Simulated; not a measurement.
# Telling isomers of ClH5InNSi apart by their spectra

These gas-phase data were calculated for one isomer of ClH5InNSi at PBE0-D3(BJ)/def2-SVP (harmonic, unscaled wavenumbers; equilibrium rotational constants with average atomic masses):

```
rotational constants            : 2.741, 1.64, 1.049 GHz
all wavenumbers above 1500 cm⁻¹ : 3695, 3578, 2213, 2161, 1813, 1536
```

Candidates:

(1) `N[SiH2][InH][Cl]`, a singlet
(2) `Cl[SiH2][NH][InH2]`, a singlet

**Question.** Which structure fits?

**Answer.** Candidate (1). 2 modes lie between 3250 and 3800 cm⁻¹, one for each N–H bond, while (2) has 1.

The same quantities for all candidates:

```tsv
	rotational constants (GHz)	wavenumbers above 1500 cm⁻¹	E above the lowest, PBE0-D3(BJ)/def2-SVP (kcal/mol)
(1)	2.741, 1.64, 1.049	3695, 3578, 2213, 2161, 1813, 1536	0.0
(2)	6.759, 0.7277, 0.6878	3614, 2260, 2245, 1849, 1833	7.8
```

Harmonic stretches to hydrogen usually lie a few per cent above observed fundamentals. Each candidate is one conformer. Atoms past krypton carry core potentials. Programs: an electronic-structure code.

Run times: 4 timed runs behind this (inputs of 9 atoms) took 28 s to 2.3 min of wall time each, on 2 threads of Intel Xeon Platinum 8259CL (Skylake/Cascade Lake). The hosts were shared with other jobs. The program was a development build.
